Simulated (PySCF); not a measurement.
[Ni(NCS)(NH3)5]+: Ni(II) (d8), charge +1. The structure is a PBE0-D3(BJ)/def2-SVP geometry optimised for multiplicity 3; coordination octahedral, point group C1, metal–donor distances 2.10–2.16 Å.

```
24

Ni    0.000    0.000    0.000
N     0.055    0.101    2.101
C    -0.328   -0.832    2.740
S    -0.873   -2.158    3.466
N     0.035    0.006   -2.151
H    -0.870   -0.219   -2.566
H     0.305    0.903   -2.558
H     0.690   -0.677   -2.535
N     2.147    0.010    0.199
H     2.663    0.836   -0.105
H     2.173    0.016    1.224
H     2.707   -0.789   -0.100
N    -2.149   -0.026    0.178
H    -2.643   -0.873   -0.106
H    -2.245    0.017    1.197
H    -2.699    0.751   -0.190
N     0.010    2.146    0.156
H     0.198    2.197    1.162
H     0.711    2.720   -0.316
H    -0.877    2.630    0.016
N    -0.025   -2.148    0.059
H    -0.584   -2.646   -0.635
H     0.902   -2.571    0.003
H    -0.388   -2.442    0.981
```

Method (PySCF 2.14, density fitting): CASSCF(8,5) with orbitals averaged over the states of highest spin, strongly contracted NEVPT2 on the averaged canonical orbitals; basis x2c-TZVPall on the metal, x2c-SVPall elsewhere; spin-free X2C; gas phase; spin-orbit coupling by state interaction with the mean-field operator over all roots.

Q: What is the ground state?

A: 3A2g-like (S = 1, orbital degeneracy 1), with 6.0 electrons in the lower (t2g-type) set and 2.0 in the upper (eg-type) set, by NEVPT2.

Q: Where do the spin-allowed transitions within the shell lie?

A: By NEVPT2, the lowest six: 3T2g-like at 10134 cm⁻¹ (987 nm); 3T2g-like at 10367 cm⁻¹ (965 nm); 3T2g-like at 10843 cm⁻¹ (922 nm); 3T1g-like at 17381 cm⁻¹ (575 nm); 3T1g-like at 17454 cm⁻¹ (573 nm); 3T1g-like at 17670 cm⁻¹ (566 nm). The strongest, at 10367 cm⁻¹, has f = 2.3e-06.

Q: Which is the lowest state of another spin?

A: 1Eg-like at 16425 cm⁻¹ by NEVPT2; CASSCF alone puts it at 18486 cm⁻¹ above the same ground state.

Q: Give the fitted ligand-field and repulsion parameters.

A: At CASSCF level (the NEVPT2 levels don't fit a ligand-field model well): orbital energies 0, 339, 411, 7898, 8181 cm⁻¹; 10Dq = 7790 cm⁻¹ (difference of the means of two sets cut by energy, which in a strongly distorted field needn't be the cubic ones); B = 1267 cm⁻¹; C = 4685 cm⁻¹; B over its free-ion value at the same level 0.961; rms of the fit 38 cm⁻¹; ζ = 649 cm⁻¹ (free ion 660).

Q: What magnetic behaviour follows?

A: The ground multiplet follows a spin Hamiltonian with S = 1, g = 2.213, 2.223, 2.230, D = 1.99 cm⁻¹, E/|D| = 0.21 (spin-orbit part alone); the lowest levels hold 99 % of the spin-free ground state. μeff is 3.21 μB at 300 K and 3.14 μB at 10 K; the spin-only value is 2.83 μB.

NEVPT2 lifts 3T2g-like from 7739 to 10367 cm⁻¹; on the d shell alone it tends to overshoot states that fill the eg-type orbitals. The geometry optimisation stopped short of its thresholds.

The job took 74 s on one thread of Intel Xeon Platinum 8259CL @ 2.50GHz (shared host), with 239 basis functions and a peak of 1 GiB, launched as `OMP_NUM_THREADS=1 python lf_run.py task.json out`.
